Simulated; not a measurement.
BNCl₂H₂⁺, that is BCl2(NH2) with one electron fewer, relaxed as a doublet with UKS PBE-D4/def2-TZVP, starting from the PBE-D4/def2-TZVP geometry of the neutral singlet. Force threshold 0.02 eV/Å.

Start:

```xyz
6

B     0.211    0.539   -0.051
Cl   -0.853    1.870   -0.533
Cl    1.921    0.861    0.275
N    -0.295   -0.754    0.071
H     0.284   -1.540    0.345
H    -1.268   -0.975   -0.107
```

| step | energy (eV) | largest force component (eV/Å) | SCF passes |
| --- | --- | --- | --- |
| 1 | -27226.1820 | 1.487 | 71 |
| 2 | -27226.2784 | 1.046 | 31 |
| 3 | -27226.3180 | 0.613 | 28 |
| 4 | -27226.3336 | 0.834 | 28 |
| 5 | -27226.3438 | 0.365 | 23 |
| 6 (rejected) | -27226.3395 | 0.248 | 24 |
| 7 | -27226.3466 | 0.094 | 25 |
| 8 | -27226.3471 | 0.010 | 25 |

Force components are those of the run's own axes.

End:

Cartesian coordinates in Å:
```
B 0.2355 0.6023 -0.0569
Cl -0.8051 1.7980 -0.7483
Cl 1.8512 0.8764 0.4951
N -0.2924 -0.7476 0.0706
H 0.2888 -1.5867 -0.0459
H -1.2780 -0.9425 0.2854
```

By distances, no bond broke or formed. The bond that changes most is B1–N4, from 1.39 to 1.46 Å (atoms count from 1).

No frequencies were taken in this run, so the end may be a saddle point.

It took 9 s on 4 threads of Arm Neoverse V2 on a shared host.
